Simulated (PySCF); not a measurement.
Al(F)2(OH)(HOMe) (CH5AlF2O2), SMILES CO.[OH][Al]([F])[F] (of its parts, which are bonded in the computed structure), neutral, multiplicity 1.

Geometry optimised at TPSSh-D3(BJ)/def2-SVP. The structure was generated by enumeration; whether it is a known compound was not checked. One conformer was computed; it need not be the lowest.

Method: PySCF with PBE0/def2-TZVP.

Estimate the frontier levels, gap, dipole moment and polarisability. (The exact figures need the calculation; the answer reports its results.)


```json
{
  "highest_occupied_level": "-8.89 eV",
  "lowest_empty_level": "-0.08 eV",
  "orbital_gap": "8.81 eV",
  "dipole_moment": "0.931 e·Å",
  "quadrupole, principal values (traceless, Buckingham form, about the centre of nuclear charge)": "-12.05, -3.43, 15.48 D·Å",
  "mean_static_polarisability": "41.0 bohr³ (6.08 Å³)",
  "polarisability_principal_values": "36.9, 40.3, 45.9 bohr³"
}
```
